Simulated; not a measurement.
Values are calculated unless marked as measured or tabulated.
A nucleus of charge 90.6 with 89 electrons, 89 electrons, occupied as [Rn] 5f2 6d1. Level of theory: Dirac Kohn-Sham, PBEsol, spin-unpolarised, spherical densities, finite nucleus; open shells fill j = l - 1/2 first; Fermi nuclear charge, rms radius 5.6995 fm (a radial shooting solver on a logarithmic mesh with Libxc functionals).

Spin-orbit splittings of the eigenvalues, e(l+1/2) - e(l-1/2), with zeta = 2 splitting/(2l+1) and mean radii in bohr:

2p: occ. 6; splitting (eV) 3545; zeta (eV) 2363; <r> j=l-1/2 0.04695; <r> j=l+1/2 0.05699
3p: occ. 6; splitting (eV) 813.3; zeta (eV) 542.2; <r> j=l-1/2 0.1416; <r> j=l+1/2 0.1597
3d: occ. 10; splitting (eV) 166.5; zeta (eV) 66.58; <r> j=l-1/2 0.1378; <r> j=l+1/2 0.1432
4p: occ. 6; splitting (eV) 210.4; zeta (eV) 140.3; <r> j=l-1/2 0.3267; <r> j=l+1/2 0.3630
4d: occ. 10; splitting (eV) 38.88; zeta (eV) 15.55; <r> j=l-1/2 0.3605; <r> j=l+1/2 0.3715
4f: occ. 14; splitting (eV) 9.977; zeta (eV) 2.851; <r> j=l-1/2 0.3629; <r> j=l+1/2 0.3683
5p: occ. 6; splitting (eV) 48.70; zeta (eV) 32.47; <r> j=l-1/2 0.7187; <r> j=l+1/2 0.7984
5d: occ. 10; splitting (eV) 7.144; zeta (eV) 2.857; <r> j=l-1/2 0.9027; <r> j=l+1/2 0.9317
5f: occ. 2; splitting (eV) 0.6252; zeta (eV) 0.1786; <r> j=l-1/2 1.647; <r> j=l+1/2 1.706
6p: occ. 6; splitting (eV) 7.729; zeta (eV) 5.153; <r> j=l-1/2 1.727; <r> j=l+1/2 1.963
6d: occ. 1; splitting (eV) 0.5472; zeta (eV) 0.2189; <r> j=l-1/2 2.918; <r> j=l+1/2 3.038

Cost: the run behind this needed 0.27 s (wall time) on one thread (processor not recorded).
